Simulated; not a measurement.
Two members of one family (Series TiX4), computed with an electronic-structure code in the gas phase. The two geometries come from different levels. Binding counts from free atoms in the multiplicity of their measured ground term, without zero-point energy. Names give formal oxidation states. A dash marks a value that wasn't run or was left out as unsound. The structures are stationary points that may keep the symmetry of their start. Remarks come from the PBE and PBE0 runs and from stability tests at other levels; not every state was tested. HOMO above LUMO (over both spins in singlets and doublets, within one spin in higher multiplets; at PBE or PBE0), or a gap under 0.15 eV within one spin, warns that the state may not be the lowest or that an electron is smeared out.

First: Ti(NCO)4 (singlet, charge 0, PBE-D4/def2-SVP geometry).

```xyz
13

Ti   -0.007    0.001   -0.003
N     1.298    0.774    1.099
C     2.149    1.268    1.825
O     2.969    1.746    2.524
N     0.215   -1.860   -0.021
C     0.369   -3.073   -0.028
O     0.517   -4.242   -0.035
N     0.171    0.669   -1.745
C     0.303    1.091   -2.885
O     0.428    1.499   -3.984
N    -1.710    0.422    0.658
C    -2.817    0.713    1.089
O    -3.884    0.991    1.505
```

```json
{"level": "PBE-D4/def2-SVP", "HOMO (eV)": "-7.48", "LUMO (eV)": "-4.18", "gap (eV)": "3.30", "vertical IE (eV)": "–", "vertical triplet (eV)": "–", "binding per atom (eV)": "6.32"}
{"level": "PBE-D4/def2-TZVP", "HOMO (eV)": "-7.68", "LUMO (eV)": "-4.34", "gap (eV)": "3.34", "vertical IE (eV)": "9.88", "vertical triplet (eV)": "3.47", "binding per atom (eV)": "–"}
{"level": "r2SCAN-D4/def2-TZVP", "HOMO (eV)": "-8.00", "LUMO (eV)": "-4.36", "gap (eV)": "3.64", "vertical IE (eV)": "–", "vertical triplet (eV)": "3.53", "binding per atom (eV)": "–"}
{"level": "PBE0-D4/def2-SVP", "HOMO (eV)": "-8.91", "LUMO (eV)": "-3.66", "gap (eV)": "5.26", "vertical IE (eV)": "–", "vertical triplet (eV)": "–", "binding per atom (eV)": "5.85"}
{"level": "PBE0-D4/def2-TZVP", "HOMO (eV)": "-9.03", "LUMO (eV)": "-3.70", "gap (eV)": "5.33", "vertical IE (eV)": "10.53", "vertical triplet (eV)": "3.60", "binding per atom (eV)": "5.77"}
```

Metal–donor distances: 4 × N 1.87 Å. Remarks: gap within one spin near zero at PBE or PBE0 (+1 doublet), gap within one spin near zero at PBE or PBE0 (triplet).

Second: Ti(NMe2)4 (singlet, charge 0, r2SCAN-D4/def2-SVP geometry).

```xyz
37

Ti    0.000    0.000    0.000
N     0.087    0.984    1.636
C     0.204    2.422    1.542
C    -0.037    0.507    2.989
H    -0.665    2.945    1.999
H     0.262    2.739    0.486
H     1.115    2.800    2.054
H    -0.149   -0.588    3.005
H     0.849    0.769    3.606
H    -0.923    0.942    3.504
N     1.743   -0.089   -0.778
C     1.961   -1.070   -1.816
C     2.935    0.636   -0.417
H     2.299   -0.604   -2.766
H     1.027   -1.620   -2.033
H     2.730   -1.820   -1.530
H     2.724    1.352    0.392
H     3.743   -0.043   -0.064
H     3.351    1.205   -1.276
N    -1.191    0.869   -1.216
C    -2.449    1.346   -0.688
C    -0.985    1.211   -2.600
H    -2.551    2.450   -0.776
H    -2.545    1.089    0.382
H    -3.319    0.900   -1.216
H    -0.005    0.848   -2.947
H    -1.765    0.768   -3.257
H    -1.015    2.310   -2.766
N    -0.639   -1.766    0.357
C    -1.913   -2.354    0.028
C     0.286   -2.698    0.961
H    -1.805   -3.210   -0.674
H    -2.570   -1.611   -0.450
H    -2.435   -2.743    0.929
H     1.255   -2.209    1.164
H    -0.095   -3.095    1.927
H     0.485   -3.576    0.307
```

Problem. What does the change do? Estimate second minus first.

Solution. 
```json
{"level": "PBE-D4/def2-SVP", "Δ HOMO (eV)": "3.07", "Δ LUMO (eV)": "2.86", "Δ gap (eV)": "-0.21", "Δ vertical IE (eV)": "–", "Δ vertical triplet (eV)": "–", "Δ binding per atom (eV)": "-2.17"}
{"level": "PBE-D4/def2-TZVP", "Δ HOMO (eV)": "3.10", "Δ LUMO (eV)": "2.86", "Δ gap (eV)": "-0.25", "Δ vertical IE (eV)": "-3.18", "Δ vertical triplet (eV)": "-0.30", "Δ binding per atom (eV)": "–"}
{"level": "r2SCAN-D4/def2-TZVP", "Δ HOMO (eV)": "3.22", "Δ LUMO (eV)": "3.00", "Δ gap (eV)": "-0.22", "Δ vertical IE (eV)": "–", "Δ vertical triplet (eV)": "-0.31", "Δ binding per atom (eV)": "–"}
{"level": "PBE0-D4/def2-SVP", "Δ HOMO (eV)": "3.23", "Δ LUMO (eV)": "3.26", "Δ gap (eV)": "0.02", "Δ vertical IE (eV)": "–", "Δ vertical triplet (eV)": "–", "Δ binding per atom (eV)": "-1.81"}
{"level": "PBE0-D4/def2-TZVP", "Δ HOMO (eV)": "3.24", "Δ LUMO (eV)": "3.20", "Δ gap (eV)": "-0.04", "Δ vertical IE (eV)": "-3.38", "Δ vertical triplet (eV)": "-0.36", "Δ binding per atom (eV)": "-1.77"}
```

Metal–donor distances: 4 × N 1.91 Å. Remarks: gap within one spin near zero at PBE or PBE0 (+1 doublet), gap within one spin near zero at PBE or PBE0 (triplet).

Wall times: PBE-D4/def2-SVP single point (2 runs, 13 to 37 atoms), 3.6 to 4.4 s each on 2 threads, plus one NVIDIA H100 GPU for one of the runs; PBE-D4/def2-TZVP single point (7 runs, 13 to 37 atoms), 1.8 to 8.5 s each on one NVIDIA H100 GPU, with 2 threads; PBE0-D4/def2-SVP single point (2 runs, 13 to 37 atoms), 5 to 8 s each on 2 threads, plus one NVIDIA H100 GPU for one of the runs; r2SCAN-D4/def2-TZVP single point (4 runs, 13 to 37 atoms), 3.5 to 10 s each on one NVIDIA H100 GPU, with 2 threads; PBE-D4/def2-SVP relaxation (13 atoms), 7 s on one NVIDIA H100 GPU, with 2 threads; PBE0-D4/def2-TZVP single point (8 runs, 13 to 37 atoms), 2.3 to 16 s each on one NVIDIA H100 GPU, with 2 threads; r2SCAN-D4/def2-SVP relaxation (37 atoms), 43 s on one NVIDIA H100 GPU, with 2 threads. They ran on 2 threads of AMD EPYC 7R13, plus one NVIDIA H100 GPU for 23 of the runs. Launch command of the longest: `dft run in.yaml --threads 2 --pin off --events-out ev --progress --plain --max-ram 22528MiB --backend cuda --devices 0, --max-vram 18GiB`. This isn't a like-for-like benchmark. The hosts and some GPUs were shared, so the times are rough. The program was a development build.
